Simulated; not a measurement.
Input:

Input:
```yaml
crystal:
  periodic: [false, false, false]
  atoms:
    - {symbol: C, position_ang: [-0.00000000, -0.00000000, -1.23960541]}
    - {symbol: N, position_ang: [0.00000000, 0.00000000, 0.00000000]}
    - {symbol: C, position_ang: [0.00000000, 0.00000000, 1.23960541]}
basis:
  gaussian:
    orbitals: cc-pVTZ
hamiltonian:
  xc: pbe
magnetization: {spin_polarized: true, initial_magnetization: 1}
correlation: {method: rpa, electrons: outside_noble_gas}
```

Q: Predict the final energy.

A: -130.72923 Eh (RPA@PBE/cc-pVTZ). The basis has 90 functions.

It need not be the lowest isomer of its formula.
